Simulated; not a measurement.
Saddle point of CH$_{10}$OSi$_{2}$, closed shell (Si₂H₆ ([SiH3][SiH3]) + CH₄O ([CH3][OH]) → CH₆OSi ([CH3][O][SiH3]) + SiH₄; bonds formed: Si1–O7, Si2–H6; bonds broken: Si1–Si2, H6–O7), PBE0-D4/def2-TZVP structure:

```
14
angstrom
Si -1.2351 -0.3196 -0.0872
Si 0.6396 -0.8593 1.9037
H -0.9539 -1.6707 -0.6248
H -2.1096 0.3358 -1.1168
H -2.0802 -0.2969 1.1349
H 0.7038 0.4062 0.2473
O 0.0833 0.8846 -0.4733
C 0.5491 1.1734 -1.8054
H 0.3193 -0.0804 3.1422
H 2.1186 -1.1216 1.9697
H 0.0024 -2.2013 2.0930
H -0.3228 1.3974 -2.4167
H 1.0816 0.3121 -2.2116
H 1.2036 2.0405 -1.7548
```

Energies are electronic, without zero-point energy. Barriers and step energies count from the start structure reached by relaxing down the imaginary mode; all methods use the PBE0-D4 structures, on which another method's saddle can fall below an end. Program: an electronic-structure code. Basis: def2-TZVPP, with def2-QZVPP for the basis limit. Cores are frozen in the correlated methods. B3LYP uses VWN-RPA correlation. Extrapolation: Hartree–Fock as exp(−7.88 √X), correlation as X^−2.97.

```tsv
method	barrier (kJ/mol)	step energy (kJ/mol)
SPW92	109.6	-57.8
PBE-D4	137.8	-58.1
BLYP-D4	149.4	-79.3
r2SCAN-D4	149.5	-74.6
B97M-V	163.0	-74.5
PBE0-D4	154.1	-63.9
B3LYP-D4	?	-82.4
r2SCAN0-D4	160.1	-76.4
BHLYP-D4	181.1	-89.9
CAM-B3LYP-D4	167.9	-87.7
wB97X-V	172.7	-78.6
wB97M-V	?	-82.4
B2PLYP	166.8	-86.6
PBE-QIDH	164.6	-76.1
RPA on PBE	170.1	-85.3
HF	225.8	-104.7
MP2	?	-89.4
CCSD	180.3	-84.4
CCSD(T)	169.6	-81.7
```

Task: Fill in the withheld barriers. (Judge from chemistry; the value comes from the calculation.)

Result: The calculation gives: MP2 163.3; wB97M-V 161.3; B3LYP-D4 161.9 kJ/mol. Each is the energy of the saddle less that of the start structure, by the same method.

For comparison, the barrier by CCSD(T) at an estimated basis limit (MP2 extrapolated from triple and quadruple zeta, plus CCSD(T) − MP2 in triple zeta) is 168.3 kJ/mol.

No T1 diagnostic of these runs exceeds 0.013.

Labels in which every atom is bracketed show which atoms are joined, not bond orders.

For scale, one of the runs: CCSD(T)/def2-TZVPP, 286 basis functions, launched by `dft run in.yaml --threads 8 --pin off --events-out ev --progress --plain --max-ram 19148MiB`. The run took 100 s on 8 CPU threads of an Arm Neoverse V1 (shared host), with 8.2 GiB of host memory at its peak.
